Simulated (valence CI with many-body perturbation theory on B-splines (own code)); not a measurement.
E1 line list for Mt⁴⁺

Calculated by configuration interaction combined with many-body perturbation theory (CI+MBPT): five valence electrons over a frozen Dirac-Fock core [Rn] 5f14, a basis of 7 s, 7 p, 8 d, 6 f, 4 g, 1 h functions for each j, with the one-electron correlation potential Σ1 (screened to all orders), the two-electron term Σ2, the three-electron term Σ3, Breit, model QED; selected single and double excitations, second order for the rest (own B-spline code, finite nucleus).

No measured levels were compared; by estimate terms of the open shell hold to 2 to 4 % of their energy, and close levels can change places; different configurations can be misplaced against each other by 1,000 to 8,000 cm⁻¹. Among the levels kept, up to 2000 cm⁻¹ of a level comes from second order outside the variational space, and about a tenth of that is noise between levels of different J, which matters for small intervals.

Lines 351 to 400 of 562 in falling wavelength, among levels below 164550 cm⁻¹, chosen from the strongest by gf and those to the six lowest levels. Wavelengths and rates use the calculated energies, so an error of 2000 cm⁻¹ moves a line at 838.2 Å by 1.7 % and its rate by three times that or more. Electric multipoles are in the length gauge, E1 and E2 with the static RPA response of the core. Weak lines are less certain than strong ones. Lines between different terms over intervals too small for the method are left out, as are lines whose strength nearly cancels. Where a level lies close to another of its J and parity, the split of strength between their lines is uncertain. The highest levels of a list are the least certain.

Levels are named by their leading jj configuration (3d3/2^4 stands for four electrons in 3d with j = 3/2), which in mixed levels can hold well under half, so a name can repeat and another be missing. Letters in brackets count levels of one name in rising energy.

```
λ vac (Å)                               Upper                         Lower   A (s⁻¹)  S (a.u.) with core polarisation  S without
    838.2   (6d3/2^2 6d5/2^2 7p1/2) J=5/2 [e]   (6d3/2^3 6d5/2^2) J=7/2 [a]  2.93e+08                         5.11e-01   6.78e-01
    837.8     (6d3/2^3 6d5/2 7p3/2) J=3/2 [b]   (6d3/2^2 6d5/2^3) J=1/2 [a]  3.74e+08                         4.34e-01   5.80e-01
    837.6     (6d3/2 6d5/2^3 7p1/2) J=5/2 [a]   (6d3/2^2 6d5/2^3) J=3/2 [a]  3.08e+08                         5.36e-01   7.13e-01
    837.2     (6d3/2^3 6d5/2 7p3/2) J=9/2 [b]  (6d3/2^3 6d5/2 7s) J=7/2 [b]  8.81e+08                         2.55e+00   3.08e+00
    837.1   (6d3/2^2 6d5/2^2 7p1/2) J=7/2 [c]   (6d3/2^3 6d5/2^2) J=5/2 [a]  1.14e+08                         2.64e-01   3.40e-01
    836.4  (6d3/2^2 6d5/2 7s 7p1/2) J=5/2 [b]  (6d3/2^3 6d5/2 7s) J=3/2 [a]  2.69e+08                         4.67e-01   6.36e-01
    835.5     (6d3/2 6d5/2^3 7p1/2) J=3/2 [b]   (6d3/2^2 6d5/2^3) J=3/2 [a]  9.16e+08                         1.05e+00   1.36e+00
    834.6     (6d3/2^3 6d5/2 7p3/2) J=7/2 [c]  (6d3/2^3 6d5/2 7s) J=7/2 [b]  4.17e+08                         9.58e-01   1.28e+00
    834.4     (6d3/2 6d5/2^3 7p1/2) J=3/2 [a]   (6d3/2^2 6d5/2^3) J=5/2 [a]  2.08e+08                         2.38e-01   3.15e-01
    833.1               (6d3/2^4 7p3/2) J=3/2   (6d3/2^3 6d5/2^2) J=5/2 [a]  1.23e+08                         1.40e-01   1.65e-01
    830.6  (6d3/2^2 6d5/2 7s 7p1/2) J=5/2 [e]  (6d3/2^3 6d5/2 7s) J=7/2 [a]  2.29e+08                         3.89e-01   5.15e-01
    830.5  (6d3/2^2 6d5/2 7s 7p1/2) J=3/2 [b]  (6d3/2^3 6d5/2 7s) J=5/2 [a]  5.90e+08                         6.67e-01   8.79e-01
    830.2     (6d3/2^3 6d5/2 7p3/2) J=9/2 [a]   (6d3/2^2 6d5/2^3) J=7/2 [a]  4.95e+08                         1.40e+00   1.75e+00
    829.9     (6d3/2^3 6d5/2 7p3/2) J=7/2 [d]  (6d3/2^3 6d5/2 7s) J=7/2 [b]  2.21e+09                         4.99e+00   6.36e+00
    828.6   (6d3/2^2 6d5/2^2 7p1/2) J=7/2 [d]   (6d3/2^3 6d5/2^2) J=5/2 [a]  3.73e+07                         8.37e-02   1.06e-01
    828.4   (6d3/2^2 6d5/2^2 7p1/2) J=9/2 [e]      (6d3/2^3 6d5/2 7s) J=9/2  8.86e+07                         2.49e-01   3.19e-01
    827.0   (6d3/2^2 6d5/2^2 7p1/2) J=7/2 [f]   (6d3/2^3 6d5/2^2) J=7/2 [a]  2.09e+08                         4.67e-01   6.32e-01
    826.9  (6d3/2^2 6d5/2 7s 7p1/2) J=5/2 [b]   (6d3/2^3 6d5/2^2) J=7/2 [a]  3.36e+08                         5.62e-01   7.25e-01
    825.2  (6d3/2^2 6d5/2 7s 7p1/2) J=1/2 [c]   (6d3/2^2 6d5/2^3) J=3/2 [a]  6.28e+08                         3.48e-01   4.67e-01
    824.1     (6d3/2^3 6d5/2 7p3/2) J=3/2 [c]   (6d3/2^2 6d5/2^3) J=1/2 [a]  9.18e+08                         1.01e+00   1.27e+00
    822.6  (6d3/2^2 6d5/2 7s 7p1/2) J=3/2 [c]  (6d3/2^3 6d5/2 7s) J=5/2 [a]  4.71e+08                         5.18e-01   6.90e-01
    822.6  (6d3/2^2 6d5/2 7s 7p1/2) J=3/2 [a]   (6d3/2^3 6d5/2^2) J=5/2 [a]  5.81e+07                         6.39e-02   7.09e-02
    821.4   (6d3/2^2 6d5/2^2 7p1/2) J=9/2 [d]   (6d3/2^3 6d5/2^2) J=7/2 [a]  1.41e+08                         3.85e-01   5.01e-01
    821.2   (6d3/2^2 6d5/2^2 7p1/2) J=3/2 [d]  (6d3/2^3 6d5/2 7s) J=3/2 [a]  1.51e+08                         1.65e-01   2.21e-01
    820.8     (6d3/2^3 6d5/2 7p3/2) J=5/2 [d]  (6d3/2^3 6d5/2 7s) J=7/2 [b]  9.05e+08                         1.48e+00   1.85e+00
    819.4  (6d3/2^2 6d5/2 7s 7p1/2) J=5/2 [f]  (6d3/2^3 6d5/2 7s) J=7/2 [a]  8.69e+08                         1.42e+00   1.89e+00
    818.2  (6d3/2^2 6d5/2 7s 7p1/2) J=3/2 [d]  (6d3/2^3 6d5/2 7s) J=5/2 [a]  2.76e+08                         2.98e-01   3.91e-01
    817.3    (6d3/2 6d5/2^3 7p1/2) J=11/2 [a]      (6d3/2^3 6d5/2 7s) J=9/2  4.48e+08                         1.45e+00   1.79e+00
    816.7  (6d3/2^2 6d5/2 7s 7p1/2) J=5/2 [f]   (6d3/2^3 6d5/2^2) J=3/2 [b]  2.16e+08                         3.48e-01   4.41e-01
    816.3   (6d3/2^2 6d5/2^2 7p1/2) J=7/2 [a]         (6d3/2^4 6d5/2) J=5/2  7.86e+07                         1.69e-01   2.21e-01
    814.5  (6d3/2^2 6d5/2 7s 7p1/2) J=7/2 [a]   (6d3/2^3 6d5/2^2) J=7/2 [a]  3.37e+07                         7.19e-02   9.12e-02
    813.8   (6d3/2^2 6d5/2^2 7p1/2) J=5/2 [f]   (6d3/2^3 6d5/2^2) J=7/2 [b]  1.95e+08                         3.11e-01   4.44e-01
    812.7     (6d3/2^3 6d5/2 7p3/2) J=5/2 [d]   (6d3/2^2 6d5/2^3) J=3/2 [a]  2.79e+08                         4.43e-01   5.56e-01
    812.1  (6d3/2^2 6d5/2 7s 7p1/2) J=3/2 [b]       (6d3/2^3 6d5/2^2) J=1/2  5.62e+08                         5.94e-01   7.57e-01
    811.2   (6d3/2^2 6d5/2^2 7p1/2) J=3/2 [c]   (6d3/2^3 6d5/2^2) J=5/2 [a]  3.82e+08                         4.03e-01   5.13e-01
    810.5   (6d3/2^2 6d5/2^2 7p1/2) J=5/2 [f]  (6d3/2^3 6d5/2 7s) J=5/2 [a]  3.59e+08                         5.66e-01   7.47e-01
    810.3     (6d3/2 6d5/2^3 7p1/2) J=9/2 [b]  (6d3/2^3 6d5/2 7s) J=7/2 [a]  1.73e+08                         4.54e-01   5.32e-01
    809.6   (6d3/2^2 6d5/2^2 7p1/2) J=5/2 [d]   (6d3/2^3 6d5/2^2) J=5/2 [a]  5.15e+07                         8.09e-02   1.10e-01
    809.0  (6d3/2^2 6d5/2 7s 7p1/2) J=5/2 [c]  (6d3/2^3 6d5/2 7s) J=3/2 [a]  2.36e+08                         3.70e-01   4.68e-01
    808.2     (6d3/2^3 6d5/2 7p3/2) J=1/2 [b]   (6d3/2^2 6d5/2^3) J=1/2 [a]  8.67e+08                         4.52e-01   5.69e-01
    807.0     (6d3/2^3 6d5/2 7p3/2) J=5/2 [b]   (6d3/2^3 6d5/2^2) J=3/2 [b]  3.41e+08                         5.31e-01   6.42e-01
    806.9  (6d3/2^2 6d5/2 7s 7p1/2) J=1/2 [b]  (6d3/2^3 6d5/2 7s) J=3/2 [a]  3.36e+08                         1.74e-01   2.08e-01
    806.8     (6d3/2 6d5/2^3 7p1/2) J=7/2 [a]   (6d3/2^3 6d5/2^2) J=5/2 [b]  1.25e+08                         2.60e-01   3.36e-01
    806.3   (6d3/2^2 6d5/2^2 7p1/2) J=1/2 [c]   (6d3/2^3 6d5/2^2) J=3/2 [b]  9.55e+08                         4.94e-01   6.71e-01
    805.6  (6d3/2^2 6d5/2 7s 7p1/2) J=5/2 [d]  (6d3/2^3 6d5/2 7s) J=3/2 [a]  2.24e+08                         3.47e-01   4.35e-01
    805.5        (6d3/2^3 7s 7p1/2) J=3/2 [b]         (6d3/2^4 6d5/2) J=5/2  2.88e+08                         2.97e-01   3.63e-01
    805.5  (6d3/2^2 6d5/2 7s 7p1/2) J=5/2 [b]   (6d3/2^3 6d5/2^2) J=3/2 [a]  2.65e+07                         4.10e-02   4.67e-02
    804.6  (6d3/2^2 6d5/2 7s 7p1/2) J=3/2 [c]       (6d3/2^3 6d5/2^2) J=1/2  8.18e+08                         8.41e-01   1.08e+00
    802.1        (6d3/2^3 6d5/2 7p3/2) J=11/2      (6d3/2^3 6d5/2 7s) J=9/2  3.19e+09                         9.75e+00   1.20e+01
    801.4     (6d3/2^3 6d5/2 7p3/2) J=5/2 [a]  (6d3/2^3 6d5/2 7s) J=3/2 [a]  1.05e+09                         1.60e+00   1.99e+00
```

Run time: the calculation behind this took 15 min of wall time on one thread of Arm Neoverse V1. The host was shared with other jobs, which can slow a run.
